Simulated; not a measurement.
Values are calculated unless marked as measured or tabulated.
Pu3+, configuration [Rn] 5f4.75 7p0.25 (fractional occupations, a model configuration).

Code: a radial shooting solver on a logarithmic mesh with Libxc functionals. Model: Dirac Kohn-Sham, LDA (Slater exchange, Perdew-Wang correlation), spin-unpolarised, spherical densities, finite nucleus; open shells fill j = l - 1/2 first; Fermi nuclear charge, rms radius 5.8948 fm.

Energy parts (eV):
| part | energy |
|---|---|
| total | -806913.27 |
| kinetic | 997942.95 |
| electron-nucleus | -2089500.04 |
| Hartree | 297770.14 |
| exchange-correlation | -13126.33 |

Orbitals (lengths in bohr, moments of r in powers of bohr; <r^-3> diverges for s and p1/2; r(90%) holds 90 % of the orbital's charge):
1s1/2: occ. 2; eigenvalue (eV) -121809.1; <r> 0.01324; <r^2> 0.0002469; r(90%) 0.0246
2s1/2: occ. 2; eigenvalue (eV) -22962.04; <r> 0.05473; <r^2> 0.003622; r(90%) 0.0867
2p1/2: occ. 2; eigenvalue (eV) -22192.46; <r> 0.04414; <r^2> 0.002479; r(90%) 0.0749
2p3/2: occ. 4; eigenvalue (eV) -17936.12; <r> 0.05464; <r^2> 0.003641; <r^-3> 38200; r(90%) 0.0889
3s1/2: occ. 2; eigenvalue (eV) -5856.994; <r> 0.1426; <r^2> 0.02344; r(90%) 0.211
3p1/2: occ. 2; eigenvalue (eV) -5499.434; <r> 0.1337; <r^2> 0.02098; r(90%) 0.203
3p3/2: occ. 4; eigenvalue (eV) -4513.373; <r> 0.1526; <r^2> 0.02707; <r^-3> 9559; r(90%) 0.229
3d3/2: occ. 4; eigenvalue (eV) -3938.638; <r> 0.1314; <r^2> 0.02025; <r^-3> 1706; r(90%) 0.204
3d5/2: occ. 6; eigenvalue (eV) -3740.753; <r> 0.1369; <r^2> 0.02186; <r^-3> 1296; r(90%) 0.211
4s1/2: occ. 2; eigenvalue (eV) -1530.372; <r> 0.3094; <r^2> 0.1082; r(90%) 0.443
4p1/2: occ. 2; eigenvalue (eV) -1366.956; <r> 0.3071; <r^2> 0.1075; r(90%) 0.445
4p3/2: occ. 4; eigenvalue (eV) -1106.801; <r> 0.3442; <r^2> 0.1346; <r^-3> 2552; r(90%) 0.497
4d3/2: occ. 4; eigenvalue (eV) -844.3676; <r> 0.3400; <r^2> 0.1332; <r^-3> 429.6; r(90%) 0.504
4d5/2: occ. 6; eigenvalue (eV) -796.8161; <r> 0.3510; <r^2> 0.1417; <r^-3> 317.3; r(90%) 0.519
4f5/2: occ. 6; eigenvalue (eV) -451.2004; <r> 0.3380; <r^2> 0.1335; <r^-3> 79.42; r(90%) 0.523
4f7/2: occ. 8; eigenvalue (eV) -438.5731; <r> 0.3433; <r^2> 0.1377; <r^-3> 74.11; r(90%) 0.530
5s1/2: occ. 2; eigenvalue (eV) -364.4389; <r> 0.6398; <r^2> 0.4578; r(90%) 0.903
5p1/2: occ. 2; eigenvalue (eV) -299.5400; <r> 0.6632; <r^2> 0.4942; r(90%) 0.944
5p3/2: occ. 4; eigenvalue (eV) -235.8795; <r> 0.7430; <r^2> 0.6198; <r^-3> 621.7; r(90%) 1.06
5d3/2: occ. 4; eigenvalue (eV) -140.2164; <r> 0.8262; <r^2> 0.7754; <r^-3> 87.38; r(90%) 1.20
5d5/2: occ. 6; eigenvalue (eV) -130.7239; <r> 0.8542; <r^2> 0.8288; <r^-3> 63.52; r(90%) 1.24
6s1/2: occ. 2; eigenvalue (eV) -76.4988; <r> 1.399; <r^2> 2.183; r(90%) 1.98
6p1/2: occ. 2; eigenvalue (eV) -57.2096; <r> 1.549; <r^2> 2.688; r(90%) 2.22
6p3/2: occ. 4; eigenvalue (eV) -46.3742; <r> 1.769; <r^2> 3.503; <r^-3> 102.2; r(90%) 2.53
5f5/2: occ. 4.75; eigenvalue (eV) -30.3605; <r> 1.270; <r^2> 1.946; <r^-3> 7.660; r(90%) 2.02
5f7/2: occ. 0; eigenvalue (eV) -29.2058; <r> 1.302; <r^2> 2.048; <r^-3> 6.967; r(90%) 2.08
6d3/2: occ. 0; eigenvalue (eV) -24.3481; <r> 2.395; <r^2> 6.491; <r^-3> 8.828; r(90%) 3.52
6d5/2: occ. 0; eigenvalue (eV) -23.4010; <r> 2.481; <r^2> 6.960; <r^-3> 6.343; r(90%) 3.64
7s1/2: occ. 0; eigenvalue (eV) -23.3848; <r> 3.150; <r^2> 11.01; r(90%) 4.43
7p1/2: occ. 0.25; eigenvalue (eV) -18.5363; <r> 3.608; <r^2> 14.46; r(90%) 5.09
7p3/2: occ. 0; eigenvalue (eV) -16.4975; <r> 4.000; <r^2> 17.76; <r^-3> 20.34; r(90%) 5.63
6f5/2: occ. 0; eigenvalue (eV) -9.6830; <r> 4.831; <r^2> 26.22; <r^-3> 0.4618; r(90%) 7.02
6f7/2: occ. 0; eigenvalue (eV) -9.6119; <r> 4.877; <r^2> 26.72; <r^-3> 0.4473; r(90%) 7.08

The highest occupied level is 7p1/2 at -18.536 eV. The configuration is held as typed, so some empty levels lie below it. The electron density at the nucleus is 7.213e+06 e/bohr^3.

Time and hardware: the calculation behind this took 0.24 s of wall time on one thread (processor not recorded).
